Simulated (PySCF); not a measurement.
**Pu⁶⁹⁺: ionisation energy**

Pu⁶⁹⁺ [Ar] 3d7 (4F) → Pu⁷⁰⁺ [Ar] 3d6 (5D), as a difference of total energies. Computed with PySCF 2.14 in an uncontracted even-tempered set (16 s from 21 bohr⁻², ratio 2.5; 10 p from 28 bohr⁻², ratio 2.5; 7 d from 28 bohr⁻², ratio 2.5; 4 f from 110 bohr⁻², ratio 2.7; 3 g from 160 bohr⁻², ratio 2.7), with the non-relativistic Hamiltonian (point nucleus). Correlated levels: outer shells: [Ne] frozen; virtual orbitals above 40 to 60 times the deepest correlated orbital energy dropped. The calculations carry no spin-orbit coupling.

| method | ionisation energy (eV) |
| --- | --- |
| UHF | 8368.3 |
| LDA | 8366.2 |
| PBE | 8368.0 |
| PBE0 | 8368.7 |
| r2SCAN | 8371.3 |
| BP86 | 8369.2 |
| B2PLYP | 8369.1 |
| MP2 (outer shells) | 8369.2 |
| SCS-MP2 (outer shells) | 8369.6 |

Spin-orbit coupling is strong in these open shells (close to jj coupling). The scalar numbers leave it out and a first-order estimate fails, so it can dominate the gap to the real levels.

All relativistic terms are absent from these numbers, so their closeness to the reference says little about the methods.

For comparison: 8360 ± 50 eV (theoretical estimate listed by NIST; NIST Atomic Spectra Database, ionization energies).
